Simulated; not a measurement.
Results of a calculation; reference values are marked as such.
Db6+, 99 electrons, occupied as [Rn] 5f13.

Level of theory: scalar-relativistic Kohn-Sham, BLYP, spin-polarised, spherical densities, point nucleus; open shells are filled with parallel spins first (spin-orbit coupling, left out, can overturn this in heavy ions) (a radial shooting solver on a logarithmic mesh with Libxc functionals).

Energy parts (eV):
total: -1075214.66
kinetic: 1366708.43
electron-nucleus: -2808450.38
Hartree: 382940.26
exchange-correlation: -16412.96

Orbitals (lengths in bohr, moments of r in powers of bohr; r(max) is where P^2 peaks):
| orbital | occ. | eigenvalue (eV) | r(max) |
|---|---|---|---|
| 1s down | 1 | -162465.4 | 0.006166 |
| 1s up | 1 | -162465.4 | 0.006166 |
| 2s up | 1 | -32126.30 | 0.03863 |
| 2s down | 1 | -32126.29 | 0.03863 |
| 2p up | 3 | -25078.00 | 0.03476 |
| 2p down | 3 | -25077.99 | 0.03476 |
| 3s up | 1 | -8497.543 | 0.1108 |
| 3s down | 1 | -8497.345 | 0.1108 |
| 3p up | 3 | -6600.026 | 0.1176 |
| 3p down | 3 | -6599.809 | 0.1176 |
| 3d up | 5 | -5309.599 | 0.09689 |
| 3d down | 5 | -5309.425 | 0.09689 |
| 4s up | 1 | -2385.369 | 0.2457 |
| 4s down | 1 | -2385.241 | 0.2457 |
| 4p up | 3 | -1770.744 | 0.2703 |
| 4p down | 3 | -1770.640 | 0.2703 |
| 4d up | 5 | -1278.984 | 0.2728 |
| 4d down | 5 | -1278.867 | 0.2728 |
| 4f up | 7 | -798.1347 | 0.2315 |
| 4f down | 7 | -797.9460 | 0.2315 |
| 5s up | 1 | -629.8322 | 0.4949 |
| 5s down | 1 | -629.2819 | 0.4948 |
| 5p up | 3 | -429.7256 | 0.5602 |
| 5p down | 3 | -429.0397 | 0.5601 |
| 5d up | 5 | -256.5578 | 0.6203 |
| 5d down | 5 | -255.8109 | 0.6201 |
| 6s up | 1 | -156.7595 | 1.011 |
| 6s down | 1 | -156.2141 | 1.011 |
| 6p up | 3 | -106.1511 | 1.220 |
| 6p down | 3 | -105.7851 | 1.222 |
| 5f up | 7 | -97.3702 | 0.7168 |
| 5f down | 6 | -96.6680 | 0.7168 |

The highest occupied level is 5f down at -96.668 eV. Summed over all electrons, <r^2> = 37.38 bohr^2, which gives a Langevin (diamagnetic) susceptibility term of -29.6 x 10^-6 cm^3/mol. For comparison, the ionisation energy in NIST's Atomic Spectra Database is 99 eV (theoretical). In exact Kohn-Sham theory the highest level is minus the ionisation energy, but local and semilocal functionals leave it too shallow, through self-interaction and a potential that decays too fast; potentials with the right tail come closer. Spin moment in Bohr magnetons: 1. The density falls to 0.001 e/bohr^3 at r = 2.82 bohr.

Run time: the calculation behind this took 0.48 s (wall time) on one thread (processor not recorded).
